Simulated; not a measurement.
Species: Fr2+. Configuration: [Hg] 6p5 (the NIST ground configuration). Calculated with a radial shooting solver on a logarithmic mesh with Libxc functionals: Dirac Kohn-Sham, PBEsol, spin-unpolarised, spherical densities, finite nucleus; open shells fill j = l - 1/2 first; Fermi nuclear charge, rms radius 5.6951 fm.

Unscreened Slater integrals over Kohn-Sham orbitals (cm^-1). Large and small components are both included.

integral          value
F0(6p3/2,6p3/2)   89022
F2(6p3/2,6p3/2)   48777
F0(6p3/2,6p1/2)   93736
G2(6p3/2,6p1/2)   49240
F0(6p3/2,6s1/2)   98426
G1(6p3/2,6s1/2)   58795
F0(6p3/2,5d5/2)  109100
F2(6p3/2,5d5/2)   34996
G1(6p3/2,5d5/2)   11038
G3(6p3/2,5d5/2)   10225
F0(6p1/2,6p1/2)   99665
F0(6p1/2,6s1/2)  105740
G1(6p1/2,6s1/2)   71903
F0(6p1/2,5d5/2)  120260
G3(6p1/2,5d5/2)   15521
F0(6s1/2,6s1/2)  113470
F0(6s1/2,5d5/2)  133530
G2(6s1/2,5d5/2)   25909
F0(5d5/2,5d5/2)  188550
F2(5d5/2,5d5/2)   99641
F4(5d5/2,5d5/2)   67366

Run time: the run behind this took 0.26 s of wall time on one thread (processor not recorded).
